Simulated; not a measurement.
CH3N2Si, SMILES `N#C[N+][SiH3]` (charge 1, multiplicity 3).

Cartesian coordinates (Å):
```xyz
7

N      2.9266    -0.8128     0.9645
C      1.7417    -0.4835     0.7257
N      0.6162    -0.1707     0.4989
Si    -1.1225     0.3117     0.1499
H     -0.9202     1.5055    -0.6835
H     -1.6141    -0.8911    -0.5373
H     -1.6278     0.5410     1.5110
```
Charge +1, spin multiplicity 3.

Frozen-core energies in 6-31g from the program at a geometry from B3LYP-D3(BJ)/def2-TZVP; the HF reference has <S^2> = 2.39 and the T1 diagnostic is 0.038.

```tsv
level	energy (Ha)
HF	-436.98957
MP2	-437.25664
CCSD	-437.31484
CCSD(T)	-437.32473
```

Estimate the energies of CCSDT and CCSDT(Q), and give each level's difference from CCSDT(Q).


```json
[
 {"level": "MP2", "energy (Ha)": "-437.25664", "difference from CCSDT(Q) (mHa)": "71.30"},
 {"level": "CCSD", "energy (Ha)": "-437.31484", "difference from CCSDT(Q) (mHa)": "13.09"},
 {"level": "CCSD(T)", "energy (Ha)": "-437.32473", "difference from CCSDT(Q) (mHa)": "3.21"},
 {"level": "CCSDT", "energy (Ha)": "-437.32643", "difference from CCSDT(Q) (mHa)": "1.51"},
 {"level": "CCSDT(Q)", "energy (Ha)": "-437.32794", "difference from CCSDT(Q) (mHa)": "0.00"}
]
```
